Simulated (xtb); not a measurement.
xtb input (GFN1-xTB):

```bash
xtb mol.xyz --gfn 1 --sp --chrg 0 --uhf 3
```
mol.xyz:
```
1

N      0.00000000     0.00000000     0.00000000
```

Output (quartet N atom; all four valence orbitals of the minimal basis are at least singly occupied, so no level lies above the HOMO and the printed HOMO-LUMO gaps are not physical gaps):

```
-----------------------------------------------------------
     |                   =====================                   |
     |                           x T B                           |
     |                   =====================                   |
     |                         S. Grimme                         |
     |          Mulliken Center for Theoretical Chemistry        |
     |                    University of Bonn                     |
      -----------------------------------------------------------

   xtb is free software: you can redistribute it and/or modify it under
   the terms of the GNU Lesser General Public License as published by
   the Free Software Foundation, either version 3 of the License, or
   (at your option) any later version.

   xtb is distributed in the hope that it will be useful,
   but WITHOUT ANY WARRANTY; without even the implied warranty of
   MERCHANTABILITY or FITNESS FOR A PARTICULAR PURPOSE.  See the
   GNU Lesser General Public License for more details.

   Cite this work as:
   * C. Bannwarth, E. Caldeweyher, S. Ehlert, A. Hansen, P. Pracht,
     J. Seibert, S. Spicher, S. Grimme, WIREs Comput. Mol. Sci., 2020, 11,
     e01493. DOI: 10.1002/wcms.1493

   for GFN2-xTB:
   * C. Bannwarth, S. Ehlert and S. Grimme., J. Chem. Theory Comput., 2019,
     15, 1652-1671. DOI: 10.1021/acs.jctc.8b01176
   for GFN1-xTB:
   * S. Grimme, C. Bannwarth, P. Shushkov, J. Chem. Theory Comput., 2017,
     13, 1989-2009. DOI: 10.1021/acs.jctc.7b00118
   for GFN0-xTB:
   * P. Pracht, E. Caldeweyher, S. Ehlert, S. Grimme, ChemRxiv, 2019, preprint.
     DOI: 10.26434/chemrxiv.8326202.v1
   for GFN-FF:
   * S. Spicher and S. Grimme, Angew. Chem. Int. Ed., 2020, 59, 15665-15673.
     DOI: 10.1002/anie.202004239

   for ALPB and GBSA implicit solvation:
   * S. Ehlert, M. Stahn, S. Spicher, S. Grimme, J. Chem. Theory Comput.,
     2021, 17, 4250-4261. DOI: 10.1021/acs.jctc.1c00471

   for ddCOSMO and CPCM-X implicit solvation:
   * M. Stahn, S. Ehlert, S. Grimme, J. Phys. Chem. A,
     2023, XX, XXXX-XXXX. DOI: 10.1021/acs.jpca.3c04382

   for DFT-D4:
   * E. Caldeweyher, C. Bannwarth and S. Grimme, J. Chem. Phys., 2017,
     147, 034112. DOI: 10.1063/1.4993215
   * E. Caldeweyher, S. Ehlert, A. Hansen, H. Neugebauer, S. Spicher,
     C. Bannwarth and S. Grimme, J. Chem. Phys., 2019, 150, 154122.
     DOI: 10.1063/1.5090222
   * E. Caldeweyher, J.-M. Mewes, S. Ehlert and S. Grimme, Phys. Chem. Chem. Phys.
     2020, 22, 8499-8512. DOI: 10.1039/D0CP00502A

   for sTDA-xTB:
   * S. Grimme and C. Bannwarth, J. Chem. Phys., 2016, 145, 054103.
     DOI: 10.1063/1.4959605

   in the mass-spec context:
   * V. Asgeirsson, C. Bauer and S. Grimme, Chem. Sci., 2017, 8, 4879.
     DOI: 10.1039/c7sc00601b
   * J. Koopman and S. Grimme, ACS Omega 2019, 4, 12, 15120-15133.
     DOI: 10.1021/acsomega.9b02011

   for metadynamics refer to:
   * S. Grimme, J. Chem. Theory Comput., 2019, 155, 2847-2862
     DOI: 10.1021/acs.jctc.9b00143

   for SPH calculations refer to:
   * S. Spicher and S. Grimme, J. Chem. Theory Comput., 2021, 17, 1701-1714
     DOI: 10.1021/acs.jctc.0c01306

   for ONIOM refer to:
   * C. Plett, A. Katbashev, S. Ehlert, S. Grimme, M. Bursch,
     Phys. Chem. Chem. Phys., 2023, 25, 17860-17868. DOI: 10.1039/D3CP02178E

   for DIPRO refer to:
   * J. Kohn, N. Gildemeister, S. Grimme, D. Fazzi, A. Hansen,
     J. Chem. Phys., 2023, just accepted.

   for PTB refer to:
   * S. Grimme, M. Mueller, A. Hansen, J. Chem. Phys., 2023, 158, 124111.
     DOI: 10.1063/5.0137838

   with help from (in alphabetical order)
   P. Atkinson, C. Bannwarth, F. Bohle, G. Brandenburg, E. Caldeweyher
   M. Checinski, S. Dohm, S. Ehlert, S. Ehrlich, I. Gerasimov, C. Hölzer
   A. Katbashev, J. Kohn, J. Koopman, C. Lavigne, S. Lehtola, F. März, M. Müller,
   F. Musil, H. Neugebauer, J. Pisarek, C. Plett, P. Pracht, F. Pultar,
   J. Seibert, P. Shushkov, S. Spicher, M. Stahn, M. Steiner, T. Strunk,
   J. Stückrath, T. Rose, and J. Unsleber

   ID    Z sym.   atoms
    1    7 N      1

           -------------------------------------------------
          |                Calculation Setup                |
           -------------------------------------------------

           -------------------------------------------------
          |                 G F N 1 - x T B                 |
           -------------------------------------------------

        Reference                      10.1021/acs.jctc.7b00118
      * Hamiltonian:
        H0-scaling (s, p, d)           1.850000    2.250000    2.000000
        zeta-weighting                 0.000000
      * Dispersion:
        s8                             2.400000
        a1                             0.630000
        a2                             5.000000
        s9                             0.000000
      * Repulsion:
        kExp                           1.500000
        rExp                           1.000000
      * Coulomb:
        alpha                          2.000000
        third order                    atomic
        anisotropic                    false
      * Halogen bond correction:
        rad-scale                      1.300000
        damping                        0.440000

          ...................................................
          :                      SETUP                      :
          :.................................................:
          :  # basis functions                   4          :
          :  # atomic orbitals                   4          :
          :  # shells                            2          :
          :  # electrons                         5          :
          :  # halogen bonds                     0          :
          :  max. iterations                   250          :
          :  Hamiltonian                  GFN1-xTB          :
          :  restarted?                      false          :
          :  GBSA solvation                  false          :
          :  PC potential                    false          :
          :  electronic temp.          300.0000000     K    :
          :  accuracy                    1.0000000          :
          :  -> integral cutoff          0.2500000E+02      :
          :  -> integral neglect         0.1000000E-07      :
          :  -> SCF convergence          0.1000000E-05 Eh   :
          :  -> wf. convergence          0.2000000E-04 e    :
          :  Broyden damping             0.4000000          :
          :  net charge                          0          :
          :  unpaired electrons                  3          :
          ...................................................

 iter      E             dE          RMSdq      gap      omega  full diag
   1     -2.8952579 -0.289526E+01  0.113E-15    0.00       0.0  T
   2     -2.8952579  0.000000E+00  0.903E-16    0.00       0.0  T
   3     -2.8952579  0.000000E+00  0.695E-16    0.00       0.0  T

   *** convergence criteria satisfied after 3 iterations ***

         #    Occupation            Energy/Eh            Energy/eV
      -------------------------------------------------------------
         1        2.0000           -0.7371179             -20.0580
         2        1.0000           -0.4736740             -12.8893
         3        1.0000           -0.4736740             -12.8893
         4        1.0000           -0.4736740             -12.8893 (HOMO)
      -------------------------------------------------------------
                  HL-Gap            0.4736740 Eh           12.8893 eV
             Fermi-level           -0.3026980 Eh           -8.2368 eV

 SCC (total)                   0 d,  0 h,  0 min,  0.001 sec
 SCC setup                      ...        0 min,  0.000 sec ( 11.174%)
Note: The following floating-point exceptions are signalling: IEEE_DENORMAL
normal termination of xtb
 Dispersion                     ...        0 min,  0.000 sec (  3.619%)
 classical contributions        ...        0 min,  0.000 sec (  0.675%)
 integral evaluation            ...        0 min,  0.000 sec ( 13.601%)
 iterations                     ...        0 min,  0.000 sec ( 60.287%)
 molecular gradient             ...        0 min,  0.000 sec (  2.137%)
 printout                       ...        0 min,  0.000 sec (  7.642%)

         :::::::::::::::::::::::::::::::::::::::::::::::::::::
         ::                     SUMMARY                     ::
         :::::::::::::::::::::::::::::::::::::::::::::::::::::
         :: total energy              -2.895257917053 Eh    ::
         :: gradient norm              0.000000000000 Eh/a0 ::
         :: HOMO-LUMO gap              0.000000000000 eV    ::
         ::.................................................::
         :: SCC energy                -2.895257917053 Eh    ::
         :: -> electrostatic           0.000000000000 Eh    ::
         :: repulsion energy           0.000000000000 Eh    ::
         :: dispersion energy          0.000000000000 Eh    ::
         :: halogen bond corr.         0.000000000000 Eh    ::
         :: add. restraining           0.000000000000 Eh    ::
         :: total charge              -0.000000000000 e     ::
         :::::::::::::::::::::::::::::::::::::::::::::::::::::

           -------------------------------------------------
          |                Property Printout                |
           -------------------------------------------------

    * Orbital Energies and Occupations

         #    Occupation            Energy/Eh            Energy/eV
      -------------------------------------------------------------
         1        2.0000           -0.7371179             -20.0580
         2        1.0000           -0.4736740             -12.8893
         3        1.0000           -0.4736740             -12.8893
         4        1.0000           -0.4736740             -12.8893 (HOMO)
      -------------------------------------------------------------
                  HL-Gap            0.4736740 Eh           12.8893 eV
             Fermi-level           -0.3026980 Eh           -8.2368 eV

  Mulliken/CM5 charges         n(s)   n(p)   n(d)
     1N     0.00000  0.00000   2.000  3.000  0.000

Wiberg/Mayer (AO) data.
largest (>0.10) Wiberg bond orders for each atom

 ---------------------------------------------------------------------------
     #   Z sym  total        # sym  WBO       # sym  WBO       # sym  WBO
 ---------------------------------------------------------------------------
     1   7 N    0.000
 ---------------------------------------------------------------------------

 dipole moment from electron density (au)
     X       Y       Z
   0.0000   0.0000   0.0000  total (Debye):    0.000

           -------------------------------------------------
          | TOTAL ENERGY               -2.895257917053 Eh   |
          | GRADIENT NORM               0.000000000000 Eh/α |
          | HOMO-LUMO GAP              12.889326000000 eV   |
           -------------------------------------------------

------------------------------------------------------------------------
------------------------------------------------------------------------
 total:
 SCF:
```
